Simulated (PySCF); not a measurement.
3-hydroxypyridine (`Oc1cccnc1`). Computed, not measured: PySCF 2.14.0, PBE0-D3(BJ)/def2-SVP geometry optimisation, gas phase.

```
atom  x, y, z in Å
O1     2.0711    0.5606   -0.3363
C2     0.8206    0.1165   -0.1113
C3    -0.2602    0.9483   -0.4118
C4    -1.5437    0.4729   -0.1726
C5    -1.7070   -0.8094    0.3554
N6    -0.6792   -1.6023    0.6418
C7     0.5473   -1.1531    0.4152
H8     2.7028   -0.1215   -0.0819
H9    -0.0746    1.9426   -0.8233
H10   -2.4149    1.0930   -0.3945
H11   -2.7079   -1.2076    0.5529
H12    1.3809   -1.8275    0.6598
```

Q: Which two atoms are farthest apart?

A: H8···H11, 5.56 Å; the next longest distance is 5.27 Å.

Q: What is the repulsion energy of the bare nuclei, Σ ZA·ZB/RAB?

A: 274.70 Eh over 66 pairs, with full nuclear charges and distances in bohr; the largest single term is 18.87 Eh (O1 with C2).

Q: Work out the bond lengths O1–H8, C2–C3, C2–C7, C3–C4, C4–C5, C4–H10, C7–H12 in Å.

A: For O1–H8 the difference vector is (0.6317, -0.6821, 0.2544) Å, of length 0.9639 Å. O1–H8 0.964; C2–C3 1.397; C2–C7 1.401; C3–C4 1.389; C4–C5 1.396; C4–H10 1.092; C7–H12 1.100 Å.

Q: Give the dihedral angles H9–C3–C4–C5, O1–C2–C7–N6, H10–C4–C5–H11, H11–C5–N6–C7.

A: H9–C3–C4–C5 180° (antiperiplanar); O1–C2–C7–N6 180° (antiperiplanar); H10–C4–C5–H11 0° (synperiplanar); H11–C5–N6–C7 180° (antiperiplanar). Dihedral signs follow IUPAC: positive where, seen along the central bond, the front bond turns clockwise onto the rear one.

Q: How far are the heavy atoms from their best plane (unweighted least squares)?

A: 0.000 Å rms; none is more than 0.001 Å off.

Q: What are the angles N6–C5–H11, C4–C5–N6, C5–N6–C7, N6–C7–H12, C2–C7–H12?

A: From the scalar product of the two bond vectors; for N6–C5–H11 it is -0.6564 Å² over 1.3293 × 1.0952 Å², cos θ = -0.4509. N6–C5–H11 116.8°; C4–C5–N6 122.6°; C5–N6–C7 118.5°; N6–C7–H12 117.1°; C2–C7–H12 119.4°.

Q: How far apart are these pairs, which share no bond: C3···C5, C3···C7, C3···H12, H9···H12?

A: C3···C5 2.402 Å (2 bonds apart); C3···C7 2.398 Å (2 bonds apart); C3···H12 3.398 Å (3 bonds apart); H9···H12 4.305 Å (4 bonds apart).

Q: Write the matrix of distances between heavy atoms (Å, lower triangle).

A: 
```
O1    0.000
C2    1.346  0.000
C3    2.365  1.397  0.000
C4    3.620  2.392  1.389  0.000
C5    4.078  2.732  2.402  1.396  0.000
N6    3.633  2.402  2.791  2.391  1.329  0.000
C7    2.413  1.401  2.398  2.713  2.281  1.326  0.000
```

No frequency check. The numbers are those of one conformer.

The PBE0-D3(BJ)/def2-SVP geometry optimisation behind this (12 atoms in its input) took 26 s of wall time on one thread (processor not recorded).
